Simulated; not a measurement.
The numbers below are computed, except where a source is named.
Sb3+, configuration [Kr] 4d10 5s2 (the NIST ground configuration).

Level of theory: Dirac Kohn-Sham, BLYP, spin-unpolarised, spherical densities, finite nucleus; Fermi nuclear charge, rms radius 4.6802 fm (a radial shooting solver on a logarithmic mesh with Libxc functionals).

Energy parts (eV):
| part | energy |
|---|---|
| total | -176388.844 |
| kinetic | 186132.499 |
| electron-nucleus | -426882.130 |
| Hartree | 68998.867 |
| exchange-correlation | -4638.080 |

Orbitals (lengths in bohr, moments of r in powers of bohr):
1s1/2: occ. 2; eigenvalue (eV) -30317.56; <r^2> 0.001094; <r> 0.02842; <1/r> 54.32; small-component weight 3.52e-02
2s1/2: occ. 2; eigenvalue (eV) -4637.186; <r^2> 0.01767; <r> 0.1222; <1/r> 12.62; small-component weight 7.47e-03
2p1/2: occ. 2; eigenvalue (eV) -4340.749; <r^2> 0.01311; <r> 0.1032; <1/r> 12.61; small-component weight 7.49e-03
2p3/2: occ. 4; eigenvalue (eV) -4088.803; <r^2> 0.01441; <r> 0.1087; <1/r> 11.70; small-component weight 7.14e-03
3s1/2: occ. 2; eigenvalue (eV) -932.6290; <r^2> 0.1249; <r> 0.3303; <1/r> 4.475; small-component weight 2.18e-03
3p1/2: occ. 2; eigenvalue (eV) -811.4050; <r^2> 0.1197; <r> 0.3209; <1/r> 4.385; small-component weight 2.12e-03
3p3/2: occ. 4; eigenvalue (eV) -764.9256; <r^2> 0.1281; <r> 0.3322; <1/r> 4.163; small-component weight 2.02e-03
3d3/2: occ. 4; eigenvalue (eV) -550.6791; <r^2> 0.1092; <r> 0.3033; <1/r> 4.013; small-component weight 1.91e-03
3d5/2: occ. 6; eigenvalue (eV) -541.0174; <r^2> 0.1117; <r> 0.3069; <1/r> 3.955; small-component weight 1.88e-03
4s1/2: occ. 2; eigenvalue (eV) -177.9130; <r^2> 0.7065; <r> 0.7903; <1/r> 1.772; small-component weight 6.00e-04
4p1/2: occ. 2; eigenvalue (eV) -136.8856; <r^2> 0.7895; <r> 0.8315; <1/r> 1.658; small-component weight 5.39e-04
4p3/2: occ. 4; eigenvalue (eV) -128.2502; <r^2> 0.8457; <r> 0.8606; <1/r> 1.586; small-component weight 5.09e-04
4d3/2: occ. 4; eigenvalue (eV) -63.2885; <r^2> 1.209; <r> 1.014; <1/r> 1.314; small-component weight 3.67e-04
4d5/2: occ. 6; eigenvalue (eV) -62.0268; <r^2> 1.239; <r> 1.026; <1/r> 1.295; small-component weight 3.60e-04
5s1/2: occ. 2; eigenvalue (eV) -38.9803; <r^2> 4.600; <r> 2.025; <1/r> 0.6420; small-component weight 1.08e-04
5p1/2: occ. 0; eigenvalue (eV) -29.6877; <r^2> 6.047; <r> 2.319; <1/r> 0.5548; small-component weight 8.28e-05
5p3/2: occ. 0; eigenvalue (eV) -28.6699; <r^2> 6.422; <r> 2.390; <1/r> 0.5361; small-component weight 7.86e-05

The highest occupied level is 5s1/2 at -38.980 eV. Summed over all electrons, <r^2> = 30.07 bohr^2, which gives a Langevin (diamagnetic) susceptibility term of -23.8 x 10^-6 cm^3/mol.

Timing: the run behind this took 0.12 s (wall time) on one thread (processor not recorded).
